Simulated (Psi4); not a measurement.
The Psi4 input:
```
memory 2 GB

molecule mol {
1 3
  Cl   -0.000000   -0.000000   -0.463141
  O     0.000000    0.000000    0.984174
}

set basis aug-cc-pvdz
set reference uhf
set freeze_core true

energy('mp2')
print_variables()
```

Question: What does this run give for the nuclear repulsion energy, MP2 correlation energy?

Answer: 
The nuclear repulsion energy is 49.7253 Eh and the MP2 correlation energy comes out as -0.3001 Eh.

These values belong to the state on which the SCF converged, which isn't shown to be the lowest.
